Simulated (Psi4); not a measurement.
C₄H₅Si, charge +1, singlet, at a GFN2-xTB geometry (a state made from the parent by changing its charge); Psi4 with CCSD(T)/STO-3G.

Here is a job for Psi4.
```
memory 2 GB

molecule mol {
1 1
C    -0.587223   -1.342331   -0.016655
C     0.724839   -1.115559   -0.214029
Si    1.004106    0.745844   -0.102624
C    -0.829713    1.037659    0.224748
C    -1.438904   -0.162664    0.223734
H    -1.031313   -2.325599   -0.026554
H     1.442158   -1.897727   -0.398608
H     2.163140    1.606766   -0.221082
H    -1.348344    1.967412    0.389020
H    -2.497121   -0.295300    0.387175
}

set {
  basis sto-3g
  reference rhf
}

energy('ccsd(t)')
print_variables()
```

### Question
Predict the main parts of the log of this Psi4 run.

### Answer

```
   => Loading Basis Set <=

    Name: STO-3G
    Role: ORBITAL
    Keyword: BASIS

         ---------------------------------------------------------
                                   SCF
               by Justin Turney, Rob Parrish, Andy Simmonett
                          and Daniel G. A. Smith
                              RHF Reference
         ---------------------------------------------------------

  ==> Geometry <==

    Molecular point group: c1
    Full point group: C1

    Geometry (in Angstrom), charge = 1, multiplicity = 1:

       Center              X                  Y                   Z               Mass
    ------------   -----------------  -----------------  -----------------  -----------------
         C           -0.602508346510    -1.353684854440    -0.015092837499    12.000000000000
         C            0.709553653490    -1.126912854440    -0.212466837499    12.000000000000
         SI           0.988820653490     0.734490145560    -0.101061837499    27.976926534650
         C           -0.844998346510     1.026305145560     0.226310162501    12.000000000000
         C           -1.454189346510    -0.174017854440     0.225296162501    12.000000000000
         H           -1.046598346510    -2.336952854440    -0.024991837499     1.007825032230
         H            1.426872653490    -1.909080854440    -0.397045837499     1.007825032230
         H            2.147854653490     1.595412145560    -0.219519837499     1.007825032230
         H           -1.363629346510     1.956058145560     0.390582162501     1.007825032230
         H           -2.512406346510    -0.306653854440     0.388737162501     1.007825032230

  Running in c1 symmetry.

  Rotational constants: A =      0.23566  B =      0.16893  C =      0.09840 [cm^-1]
  Rotational constants: A =   7065.03976  B =   5064.35568  C =   2949.84811 [MHz]
  Nuclear repulsion =  190.895545535893831

  Charge       = 1
  Multiplicity = 1
  Electrons    = 42
  Nalpha       = 21
  Nbeta        = 21

  ==> Algorithm <==

  SCF Algorithm Type is PK.
  DIIS enabled.
  MOM disabled.
  Fractional occupation disabled.
  Guess Type is SAD.
  Energy threshold   = 1.00e-08
  Density threshold  = 1.00e-08
  Integral threshold = 1.00e-12

  ==> Primary Basis <==

  Basis Set: STO-3G
    Blend: STO-3G
    Number of shells: 22
    Number of basis functions: 34
    Number of Cartesian functions: 34
    Spherical Harmonics?: true
    Max angular momentum: 1

  ==> Integral Setup <==

  Using in-core PK algorithm.
   Calculation information:
      Number of atoms:                  10
      Number of AO shells:              22
      Number of primitives:             66
      Number of atomic orbitals:        34
      Number of basis functions:        34

      Integral cutoff                 1.00e-12
      Number of threads:                 1

  Performing in-core PK
  Using 354620 doubles for integral storage.
  We computed 29359 shell quartets total.
  Whereas there are 32131 unique shell quartets.

  ==> DiskJK: Disk-Based J/K Matrices <==

    J tasked:                  Yes
    K tasked:                  Yes
    wK tasked:                  No
    Schwarz Cutoff:          1E-12

  Minimum eigenvalue in the overlap matrix is 1.8461463053E-01.
  Reciprocal condition number of the overlap matrix is 7.4900917949E-02.
    Using symmetric orthogonalization.

  ==> Pre-Iterations <==

  SCF Guess: Superposition of Atomic Densities via on-the-fly atomic UHF (no occupation information).

   -------------------------
    Irrep   Nso     Nmo
   -------------------------
     A         34      34
   -------------------------
    Total      34      34
   -------------------------

  ==> Iterations <==

                        Total Energy        Delta E     RMS |[F,P]|

   @RHF iter SAD:  -434.32405245376805   -4.34324e+02   0.00000e+00
   @RHF iter   1:  -437.81959372349286   -3.49554e+00   5.98198e-03 DIIS/ADIIS
   @RHF iter   2:  -437.85790648321085   -3.83128e-02   1.03023e-03 DIIS/ADIIS
   @RHF iter   3:  -437.85912820713179   -1.22172e-03   2.83668e-04 DIIS/ADIIS
   @RHF iter   4:  -437.85927460004314   -1.46393e-04   7.21719e-05 DIIS
   @RHF iter   5:  -437.85928568618101   -1.10861e-05   3.06759e-05 DIIS
   @RHF iter   6:  -437.85928652991208   -8.43731e-07   7.89024e-06 DIIS
   @RHF iter   7:  -437.85928664352667   -1.13615e-07   2.94550e-06 DIIS
   @RHF iter   8:  -437.85928665330516   -9.77849e-09   3.67773e-07 DIIS
   @RHF iter   9:  -437.85928665353094   -2.25782e-10   4.37795e-08 DIIS
   @RHF iter  10:  -437.85928665353532   -4.37694e-12   1.10444e-08 DIIS
   @RHF iter  11:  -437.85928665353555   -2.27374e-13   1.59595e-09 DIIS
  Energy and wave function converged.

  ==> Post-Iterations <==

    Orbital Energies [Eh]
    ---------------------

    Doubly Occupied:

[...]
    Virtual:

[...]
      34A      0.865072

    Final Occupation by Irrep:
              A
    DOCC [    21 ]
    NA   [    21 ]
    NB   [    21 ]

  @RHF Final Energy:  -437.85928665353555

   => Energetics <=

    Nuclear Repulsion Energy =            190.8955455358938309
    One-Electron Energy =                -972.8994289139834564
    Two-Electron Energy =                 344.1445967245541055
    Total Energy =                       -437.8592866535355483

Computation Completed

Properties will be evaluated at   0.000000,   0.000000,   0.000000 [a0]

Properties computed using the SCF density matrix

 Multipole Moments:

 ------------------------------------------------------------------------------------
     Multipole            Electronic (a.u.)      Nuclear  (a.u.)        Total (a.u.)
 ------------------------------------------------------------------------------------

 L = 1.  Multiply by 2.5417464519 to convert [e a0] to [Debye]
 Dipole X            :          2.2784346           -1.2420639            1.0363707
 Dipole Y            :          1.6924089           -0.9225978            0.7698111
[...]
	Reference energy             =   -437.85928665353549

            **************************
            *                        *
            *        CCENERGY        *
            *                        *
            **************************

    Nuclear Rep. energy (wfn)     =  190.895545535893831
    SCF energy          (wfn)     = -437.859286653535548
    Reference energy    (file100) = -437.859286653535491

    Input parameters:
    -----------------
    Wave function   =     CCSD_T
    Reference wfn   =     RHF
    Brueckner       =     No
    Maxiter         =     50
    R_Convergence   =     1.0e-07
    E_Convergence   =     1.0e-06
    Restart         =     Yes
    DIIS            =     Yes
    AO Basis        =     NONE
    ABCD            =     NEW
    Cache Level     =     2
    Cache Type      =     LOW
    Print Level     =     1
    Num. of threads =     1
    # Amps to Print =     10
    Print MP2 Amps? =     No
    Analyze T2 Amps =     No
    Print Pair Ener =     No
    Local CC        =     No
    SCS-MP2         =     False
    SCSN-MP2        =     False
    SCS-CCSD        =     False

MP2 correlation energy -0.2820891789473076
                Solving CC Amplitude Equations
                ------------------------------
  Iter             Energy              RMS        T1Diag      D1Diag    New D1Diag    D2Diag
  ----     ---------------------    ---------   ----------  ----------  ----------   --------
     0        -0.282089178947308    0.000e+00    0.000000    0.000000    0.000000    0.171546
     1        -0.319288055210596    8.799e-02    0.004340    0.019507    0.019507    0.208776
     2        -0.341316381279876    3.997e-02    0.005656    0.024817    0.024817    0.241776
     3        -0.344904003824706    1.403e-02    0.006284    0.027432    0.027432    0.254586
     4        -0.345649814333336    6.564e-03    0.006311    0.026592    0.026592    0.262402
     5        -0.345684377170757    2.393e-03    0.006261    0.026259    0.026259    0.264379
     6        -0.345636547603431    1.128e-03    0.006223    0.026056    0.026056    0.264853
     7        -0.345657477187104    4.263e-04    0.006206    0.026011    0.026011    0.265082
     8        -0.345664892287399    1.203e-04    0.006203    0.026035    0.026035    0.265108
     9        -0.345662733273850    5.008e-05    0.006203    0.026049    0.026049    0.265111
    10        -0.345662826884757    1.985e-05    0.006203    0.026057    0.026057    0.265115
    11        -0.345663001278240    5.739e-06    0.006203    0.026059    0.026059    0.265116
    12        -0.345663324836558    1.879e-06    0.006203    0.026059    0.026059    0.265117
    13        -0.345663423669862    6.007e-07    0.006203    0.026060    0.026060    0.265117
    14        -0.345663460697904    2.592e-07    0.006203    0.026060    0.026060    0.265117
    15        -0.345663470751436    1.049e-07    0.006203    0.026060    0.026060    0.265118
    16        -0.345663471402257    4.098e-08    0.006203    0.026060    0.026060    0.265118

    Iterations converged.

    Largest TIA Amplitudes:
             18   1         0.0254508400
             20   3         0.0226949451
             17   2        -0.0104096265
             14   2         0.0070357251
             15   4        -0.0066813225
             11   2        -0.0062810583
             18   0        -0.0055297733
             12   2         0.0050922700
             16   6         0.0044562597
             16   9        -0.0038172047

    Largest TIjAb Amplitudes:
     20  20   1   1        -0.1161651690
     20  20   3   3        -0.0813375811
     18  20   1   3        -0.0803478953
     20  18   3   1        -0.0803478953
     20  20   0   1        -0.0761393775
     20  20   1   0        -0.0761393775
     18  20   0   3        -0.0750183173
     20  18   3   0        -0.0750183173
     18  18   3   3        -0.0731187974
     18  20   3   1        -0.0651118754

    SCF energy       (wfn)                    = -437.859286653535548
    Reference energy (file100)                = -437.859286653535491

    Opposite-spin MP2 correlation energy      =   -0.232356320321623
    Same-spin MP2 correlation energy          =   -0.049732858625684
    Singles MP2 correlation energy            =   -0.000000000000000
    MP2 correlation energy                    =   -0.282089178947308
      * MP2 total energy                      = -438.141375832482822

    Opposite-spin CCSD correlation energy     =   -0.307528885750978
    Same-spin CCSD correlation energy         =   -0.038134585651279
    Singles CCSD correlation energy           =    0.000000000000000
    CCSD correlation energy                   =   -0.345663471402257
      * CCSD total energy                     = -438.204950124937739

            **************************
            *                        *
            *        CCTRIPLES       *
            *                        *
            **************************

    Wave function   =    CCSD_T
    Reference wfn   =      RHF

    Nuclear Rep. energy (wfn)                =  190.895545535893831
    SCF energy          (wfn)                = -437.859286653535548
    Reference energy    (file100)            = -437.859286653535491
    CCSD energy         (file100)            =   -0.345663471402257
    Total CCSD energy   (file100)            = -438.204950124937739

    Number of ijk index combinations:             1771
    Approx. words needed per explicit thread:            8788
    Number of threads for explicit ijk threading:    1

    MKL num_threads set to 1 for explicit threading.

    (T) energy                                =   -0.006224819310313
      * CCSD(T) total energy                  = -438.211174944248057

  Variable Map:
  ----------------------------------------------------------------------------
[...]
  Array Variable Map:
  ----------------------------------------------------------------------------
[...]
[...]
```
